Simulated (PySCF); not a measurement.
FGeH4NO2. Atoms are numbered in the order given.

```xyz
9

N     -1.7378    -0.4853    -0.0283
Ge    -0.0074    -0.0001    -0.0177
O      0.2758     1.7315    -0.0432
O      0.9145    -0.6362    -1.3627
F      0.6100    -0.6172     1.4810
H     -2.1544    -0.5886    -0.9488
H     -1.9339    -1.3066     0.5368
H     -0.2242     2.1990     0.6351
H      1.7034    -0.1108    -1.5411
```

The structure is a stationary point at PBE0-D3(BJ)/def2-SVP. The structure was generated by enumeration, and PubChem lists no compound with its InChIKey, so it may never have been made. The values are those of a single conformer.

The numbers are results of PySCF with PBE/def2-TZVP, not measurements.

ESP charges are fitted to the potential on shells at 1.4 to 2.0 van der Waals radii. Atomic charges (e):

```json
[
 {"atom": "N1", "Mulliken": "-0.57", "Löwdin": "-0.31", "ESP fit": "-1.00", "meta-Löwdin": "-0.70"},
 {"atom": "Ge2", "Mulliken": "0.77", "Löwdin": "0.14", "ESP fit": "1.09", "meta-Löwdin": "1.42"},
 {"atom": "O3", "Mulliken": "-0.49", "Löwdin": "-0.19", "ESP fit": "-0.70", "meta-Löwdin": "-0.71"},
 {"atom": "O4", "Mulliken": "-0.49", "Löwdin": "-0.19", "ESP fit": "-0.69", "meta-Löwdin": "-0.71"},
 {"atom": "F5", "Mulliken": "-0.34", "Löwdin": "___", "ESP fit": "-0.36", "meta-Löwdin": "-0.50"},
 {"atom": "H6", "Mulliken": "0.24", "Löwdin": "___", "ESP fit": "0.40", "meta-Löwdin": "0.25"},
 {"atom": "H7", "Mulliken": "0.25", "Löwdin": "___", "ESP fit": "0.39", "meta-Löwdin": "0.25"},
 {"atom": "H8", "Mulliken": "0.31", "Löwdin": "___", "ESP fit": "0.42", "meta-Löwdin": "0.35"},
 {"atom": "H9", "Mulliken": "0.32", "Löwdin": "___", "ESP fit": "0.44", "meta-Löwdin": "0.35"}
]
```

Some entries are withheld; supply them. (Estimate from the structure and the level; the computed values follow.)


- F5, Löwdin: -0.11
- H6, Löwdin: 0.16
- H7, Löwdin: 0.16
- H8, Löwdin: 0.17
- H9, Löwdin: 0.17
